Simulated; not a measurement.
Reactions of C6H14O2, SMILES `OCCCCCCO`.

Isolated molecules relaxed with PBE0-D4/def2-TZVP; ΔE leaves out vibrations. CBS: MP2 limit from def2 TZ/QZ plus the TZ coupled-cluster correction, frozen cores. This one scheme is used for every species. DFT in def2-TZVPP. Triplets are unrestricted, without spin–orbit coupling. One conformer a species, not always the lowest.

| reaction | ωB97M-V (eV) | MP2/CBS(def2) (eV) | CCSD(T)/CBS(def2) (eV) |
| --- | --- | --- | --- |
| `OCCCCCCO` + `O[SiH2][SiH3]` → `OCO[SiH2][SiH3]` + `CCCCCO` | 0.20 | 0.29 | 0.25 |
| `OCCCCCCO` + H–F → `OCCCF` + `CCCO` | 0.30 | 0.54 | 0.44 |
| `OCCCCCCO` → `[CH2]` (triplet) + `OCCCCCO` | 4.54 | 4.66 | 4.53 |
| `OCCCCCCO` + CH₄ → `CCCCCCCO` + H₂O | -0.33 | -0.47 | -0.41 |
| `OCCCCCCO` + propane → `CCCCCCCO` + ethanol | 0.01 | 0.00 | 0.01 |
| `OCCCCCCO` → `CCCC(OC)OC` | 0.36 | 0.51 | 0.45 |
| `OCCCCCCO` + silanol → `OCCO[SiH3]` + `CCCCO` | 0.31 | 0.42 | 0.37 |
| `OCCCCCCO` + H₂S → `OCCCS` + `CCCO` | 0.09 | 0.08 | 0.10 |
| `OCCCCCCO` + `CCCC` → `CCCCCCCCCCO` + H₂O | -0.40 | -0.56 | -0.48 |
| `OCCCCCCO` + H₂ → `CCCCCO` + CH₃OH | -0.51 | -0.46 | -0.49 |

Largest T1 diagnostic: 0.012, for `OCO[SiH2][SiH3]`.

Wall-clock times of runs on species here: PBE0-D4/def2-TZVP vibrational analysis (15 runs), 0.15 s to 3.8 min each. They ran on 2 to 4 threads of AMD EPYC 7R13 or Arm Neoverse V1 (where recorded). Some shared hosts; development build.
